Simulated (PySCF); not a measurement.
[V(NCS)(NH3)5]2+: job file, command and log (PySCF 2.14; CASSCF of the metal shell, NEVPT2 and spin-orbit coupling).

```
{"job": {"kind": "lf", "basis": {"metal": "x2c-TZVPall", "ligand": "x2c-SVPall"}, "nevpt": true, "solvent": "water"}, "charge": 2, "metal": "V", "open_shell": "d2"}
V      0.000000     0.000000     0.000000
N      0.023877    -0.029553     1.958817
C      0.060510    -0.059372     3.147236
S      0.108633    -0.101207     4.744442
N      0.049494     0.015119    -2.135794
H     -0.874019    -0.022347    -2.574611
H      0.507628     0.848058    -2.514295
H      0.565408    -0.779905    -2.522372
N      2.128788    -0.001441    -0.058262
H      2.542520     0.933055    -0.029048
H      2.508297    -0.497464     0.751926
H      2.528028    -0.461804    -0.880090
N     -2.130428     0.021115    -0.034900
H     -2.558444    -0.907218    -0.051591
H     -2.486150     0.476753     0.809324
H     -2.541489     0.532737    -0.819815
N     -0.029674     2.129430    -0.072669
H     -0.041027     2.514054     0.875104
H      0.776663     2.550321    -0.539858
H     -0.854602     2.513147    -0.540621
N     -0.007119    -2.131375    -0.025454
H     -0.031710    -2.567227    -0.950217
H      0.819358    -2.513143     0.441177
H     -0.807239    -2.511326     0.485463
```

```bash
OMP_NUM_THREADS=1 python lf_run.py task.json out
```

```
basis functions 239, electrons 100, active (2e, 5o)
stage 1: DIIS on the effective Fock matrix, level shift 0.30
cycle   1  E = -1717.6362322010  dE = -1.718e+03  max|g| = 1.702e+00
cycle   2  E = -1717.6779212923  dE = -4.169e-02  max|g| = 1.216e+00
cycle   3  E = -1714.1273001871  dE =  3.551e+00  max|g| = 2.646e+00
cycle   4  E = -1719.4544331901  dE = -5.327e+00  max|g| = 4.278e-01
cycle   5  E = -1719.7043128938  dE = -2.499e-01  max|g| = 2.163e-01
cycle   6  E = -1719.7394759396  dE = -3.516e-02  max|g| = 1.461e-01
cycle   7  E = -1719.7636625643  dE = -2.419e-02  max|g| = 5.277e-02
cycle   8  E = -1719.7641407851  dE = -4.782e-04  max|g| = 5.492e-02
cycle   9  E = -1719.7653379292  dE = -1.197e-03  max|g| = 4.448e-02
cycle  10  E = -1719.7602677621  dE =  5.070e-03  max|g| = 8.535e-02
cycle  11  E = -1719.7421033310  dE =  1.816e-02  max|g| = 1.758e-01
cycle  12  E = -1719.6505714859  dE =  9.153e-02  max|g| = 4.215e-01
cycle  13  E = -1719.2783655770  dE =  3.722e-01  max|g| = 9.935e-01
cycle  14  E = -1718.5210111342  dE =  7.574e-01  max|g| = 1.679e+00
cycle  15  E = -1717.7552932684  dE =  7.657e-01  max|g| = 1.931e+00
stage 2: quasi-Newton rotations from the point of smallest gradient
cycle  17  E = -1719.7676893279  dE = -2.351e-03  max|g| = 1.300e-02
cycle  18  E = -1719.7680039987  dE = -3.147e-04  max|g| = 2.715e-03
cycle  19  E = -1719.7680246880  dE = -2.069e-05  max|g| = 9.535e-04
cycle  20  E = -1719.7680261794  dE = -1.491e-06  max|g| = 2.844e-04
cycle  21  E = -1719.7680263706  dE = -1.911e-07  max|g| = 9.059e-05
cycle  22  E = -1719.7680264077  dE = -3.715e-08  max|g| = 4.610e-05
cycle  23  E = -1719.7680264158  dE = -8.109e-09  max|g| = 2.076e-05
cycle  24  E = -1719.7680264178  dE = -2.021e-09  max|g| = 9.850e-06
converged average energy = -1719.7680264178

 mult deg   label        CASSCF/cm-1   NEVPT2/cm-1
   3   1   3T1g                0.0           0.0
   3   1   3T1g               17.4          54.5
   3   1   3T1g              896.8         994.2
   1   1   1Eg             13377.2       11311.6
   1   1   1T2g            13431.6       11432.0
   1   1   1T2g            13489.5       11514.0
   1   1   1T2g            14360.3       12413.9
   1   1   1Eg             14637.6       12583.0
   3   1   3T2g            17227.1       20169.1
   3   1   3T2g            17292.6       20251.3
   3   1   3T2g            17777.2       20735.7
   1   1   1A1g            29076.3       25756.2
   3   1   3T1g            28301.4       28110.8
   3   1   3T1g            30633.4       30545.9
   3   1   3T1g            30766.3       30691.6
   1   1   1T2g            31994.4       32672.3
   1   1   1T2g            32057.7       32757.5
   1   1   1T2g            32740.6       33380.2
   1   1   1T1g            34030.1       34518.1
   1   1   1T1g            36576.1       37075.6
   1   1   1T1g            36675.2       37194.9
   3   1   3A2g            36350.0       41979.0
   1   1   1Eg             51121.5       54274.6
   1   1   1Eg             51247.8       54513.8
   1   1   1A1g            70442.3       68373.8

spin-orbit levels / cm-1
      0.00  x1  3T1g 0.60 3T1g 0.40
      2.59  x1  3T1g 0.62 3T1g 0.38
     90.94  x1  3T1g 0.99
    144.31  x1  3T1g 0.98
    226.50  x1  3T1g 0.60 3T1g 0.36 3T1g 0.04
    262.70  x1  3T1g 0.60 3T1g 0.40
   1114.37  x1  3T1g 0.99
   1115.50  x1  3T1g 0.98
   1131.56  x1  3T1g 0.96
  11417.46  x1  1Eg 1.00
  11535.23  x1  1T2g 1.00
  11617.26  x1  1T2g 1.00
  12515.66  x1  1T2g 1.00
  12690.65  x1  1Eg 1.00
  20250.85  x1  3T2g 0.80 3T2g 0.19
  20260.30  x1  3T2g 0.83 3T2g 0.17
  20277.82  x1  3T2g 0.99
  20359.30  x1  3T2g 0.99
  20382.05  x1  3T2g 0.81 3T2g 0.19
  20384.78  x1  3T2g 0.83 3T2g 0.17
  20849.96  x1  3T2g 0.99
  20850.65  x1  3T2g 0.99
  20853.14  x1  3T2g 0.99
  25857.31  x1  1A1g 1.00
  28216.95  x1  3T1g 1.00
  28217.30  x1  3T1g 1.00
  28220.26  x1  3T1g 1.00
  30618.39  x1  3T1g 0.83 3T1g 0.17
  30624.99  x1  3T1g 0.84 3T1g 0.16
  30654.85  x1  3T1g 1.00
```

The job took 46 s on one thread of Arm Neoverse V2 (shared host), with 239 basis functions and a peak of 1.3 GiB, launched as `OMP_NUM_THREADS=1 python lf_run.py task.json out`.

3T1g-like (54 cm⁻¹) lies within 300 cm⁻¹ of 3T1g-like at NEVPT2 level, inside the method's error: they are parts of one split term, whose order is undecided, and g values and low-temperature moments can hang on it. NEVPT2 lifts 3T2g-like from 17293 to 20251 cm⁻¹; on the d shell alone it tends to overshoot states that fill the eg-type orbitals. NEVPT2 on the d shell alone tends to put d–d bands too high for such charged or covalently bound ions.
